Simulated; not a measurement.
Exchange energies: the exact (Fock) value of the Kohn-Sham orbitals and density-functional approximations, in hartree. Species: Ag [Kr] 4d10 5s1; Rh4+ [Kr] 4d5; Cm3+ [Rn] 5f7; Sn2+ [Kr] 4d10 5s2; Cd2+ [Kr] 4d10. Calculated with a radial shooting solver on a logarithmic mesh with Libxc functionals: non-relativistic Kohn-Sham, r2SCAN, spin-polarised, spherical densities, point nucleus; meta-GGA in the generalised Kohn-Sham scheme. Every spin shell is full or empty, so the densities are truly spherical. Functionals are evaluated on that one density, not self-consistently.

functional        Ag      Rh4+      Cm3+      Sn2+      Cd2+
exact       -143.939  -132.667  -462.004  -158.303  -148.556
LDA          -136.82   -125.81   -445.72   -150.60   -141.17
B88          -144.02   -132.63   -462.18   -158.34   -148.55
PBE          -143.36   -132.01   -460.38   -157.62   -147.87
PBEsol       -140.65   -129.45   -454.21   -154.71   -145.09
revPBE       -143.57   -132.22   -460.72   -157.85   -148.09
PW86         -143.76   -132.41   -459.85   -158.01   -148.25
OPTX         -145.66   -134.08   -471.65   -160.25   -150.31
WC           -142.71   -131.37   -459.26   -156.93   -147.20
SOGGA        -140.63   -129.43   -454.17   -154.69   -145.07
B86b         -143.98   -132.59   -461.85   -158.29   -148.50
EV93         -143.62   -132.33   -459.37   -157.86   -148.14
APBE         -144.45   -133.03   -462.88   -158.79   -148.98
SCAN         -144.24   -132.89   -462.00   -158.57   -148.80
MS2          -143.17   -131.90   -458.83   -157.38   -147.67
Tao-Mo       -142.84   -131.58   -458.11   -157.03   -147.34

Cost: 5 timed runs behind this took 0.2 to 0.32 s of wall time each (median 0.22 s), on one thread (processor not recorded).
